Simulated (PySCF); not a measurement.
Isomers of C3H5F3O.

All values: PBE0/pcSseg-1 (PySCF) at GFN2-xTB geometries, gas phase, one conformer each.

Question: Rank by the lowest IAO charge on any atom, highest value first.
A. `[CH3:1][C@H:2]([OH:3])[C:4]([F:5])([F:6])[F:7]` with C1–C2–O3–H -177° (CF3CH(OH)CH3)
B. `[CH3:1][CH2:2][O:3][C:4]([F:5])([F:6])[F:7]` with C1–C2–O3–C4 180°
C. `[CH3:1][C@H:2]([F:3])[O:4][CH:5]([F:6])[F:7]` with C1–C2–O4–C5 -177°, C2–O4–C5–F6 70°
D. `[CH3:1][O:2][CH2:3][C:4]([F:5])([F:6])[F:7]` with C1–O2–C3–C4 -71°
E. `[CH3:1][O:2][C@H:3]([F:4])[CH:5]([F:6])[F:7]` with C1–O2–C3–F4 -70°, O2–C3–C5–F6 -107°

Answer: E (-0.353 e), D (-0.376 e), B (-0.423 e), C (-0.441 e), A (-0.537 e).

Question: Rank by HOMO energy, highest first.
A. `[OH:1][CH2:2][CH2:3][C:4]([F:5])([F:6])[F:7]` with H–O1–C2–C3 -66°, O1–C2–C3–C4 -178°
B. `[CH3:1][O:2][C@H:3]([F:4])[CH:5]([F:6])[F:7]` with C1–O2–C3–F4 -70°, O2–C3–C5–F6 -107°
C. `[CH3:1][C@H:2]([F:3])[O:4][CH:5]([F:6])[F:7]` with C1–C2–O4–C5 -177°, C2–O4–C5–F6 70°
D. `[OH:1][C@H:2]([CH2:3][F:4])[CH:5]([F:6])[F:7]` with H–O1–C2–C3 -48°, O1–C2–C3–F4 66°, O1–C2–C5–F6 81°
E. `[CH3:1][O:2][CH2:3][C:4]([F:5])([F:6])[F:7]` with C1–O2–C3–C4 -71°
F. `[CH3:1][CH2:2][O:3][C:4]([F:5])([F:6])[F:7]` with C1–C2–O3–C4 180°

Answer: E (-8.13 eV), A (-8.33 eV), D (-8.57 eV), B (-8.83 eV), F (-9.48 eV), C (-9.64 eV).

Question: Rank by HOMO–LUMO gap, lowest first.
A. `[CH3:1][O:2][CH2:3][C:4]([F:5])([F:6])[F:7]` with C1–O2–C3–C4 -71°
B. `[CH3:1][C@H:2]([OH:3])[C:4]([F:5])([F:6])[F:7]` with C1–C2–O3–H -177° (CF3CH(OH)CH3)
C. `[CH3:1][O:2][C@H:3]([F:4])[CH:5]([F:6])[F:7]` with C1–O2–C3–F4 -70°, O2–C3–C5–F6 -107°
D. `[CH3:1][CH2:2][O:3][C:4]([F:5])([F:6])[F:7]` with C1–C2–O3–C4 180°
E. `[CH3:1][C@H:2]([F:3])[O:4][CH:5]([F:6])[F:7]` with C1–C2–O4–C5 -177°, C2–O4–C5–F6 70°
F. `[OH:1][CH2:2][CH2:3][C:4]([F:5])([F:6])[F:7]` with H–O1–C2–C3 -66°, O1–C2–C3–C4 -178° (CF3(CH2)2OH)

Answer: F (9.33 eV), A (9.54 eV), B (9.89 eV), C (10.27 eV), D (10.89 eV), E (11.24 eV).

All values together:

```
           SMILES  μ (D)  HOMO (eV)  LUMO (eV)  lowest IAO charge (e)  highest IAO charge (e)  lowest Hirshfeld charge (e)  highest Hirshfeld charge (e)
  O[C@H](CF)C(F)F   0.90      -8.57       1.22             -0.545 (O)              +0.444 (C)                   -0.220 (O)                    +0.169 (H)
C[C@H](O)C(F)(F)F   1.59      -8.65       1.25             -0.537 (O)              +0.785 (C)                   -0.217 (O)                    +0.252 (C)
  C[C@H](F)OC(F)F   2.10      -9.64       1.60             -0.441 (C)              +0.609 (C)                   -0.138 (O)                    +0.202 (C)
      OCCC(F)(F)F   2.01      -8.33       1.00             -0.540 (O)              +0.809 (C)                   -0.226 (O)                    +0.263 (C)
      CCOC(F)(F)F   3.01      -9.48       1.42             -0.423 (C)              +0.948 (C)                   -0.133 (O)                    +0.308 (C)
  CO[C@H](F)C(F)F   2.25      -8.83       1.43             -0.353 (O)              +0.438 (C)                   -0.133 (O)                    +0.140 (C)
      COCC(F)(F)F   1.98      -8.13       1.42             -0.376 (O)              +0.788 (C)                   -0.142 (O)                    +0.255 (C)
```

Conformers: `[OH:1][C@H:2]([CH2:3][F:4])[CH:5]([F:6])[F:7]` with H–O1–C2–C3 -48°, O1–C2–C3–F4 66°, O1–C2–C5–F6 81°; `[CH3:1][C@H:2]([OH:3])[C:4]([F:5])([F:6])[F:7]` with C1–C2–O3–H -177°; `[CH3:1][C@H:2]([F:3])[O:4][CH:5]([F:6])[F:7]` with C1–C2–O4–C5 -177°, C2–O4–C5–F6 70°; `[OH:1][CH2:2][CH2:3][C:4]([F:5])([F:6])[F:7]` with H–O1–C2–C3 -66°, O1–C2–C3–C4 -178°; `[CH3:1][CH2:2][O:3][C:4]([F:5])([F:6])[F:7]` with C1–C2–O3–C4 180°; `[CH3:1][O:2][C@H:3]([F:4])[CH:5]([F:6])[F:7]` with C1–O2–C3–F4 -70°, O2–C3–C5–F6 -107°; `[CH3:1][O:2][CH2:3][C:4]([F:5])([F:6])[F:7]` with C1–O2–C3–C4 -71°.

Timing: 7 timed runs behind this (PBE0/pcSseg-1 NMR shielding; inputs of 12 atoms) needed 10 to 37 s of wall time each (median 19 s), on one thread of various AMD EPYC, Arm Neoverse and Intel Xeon processors (where recorded). Some hosts were shared, so the times are rough.
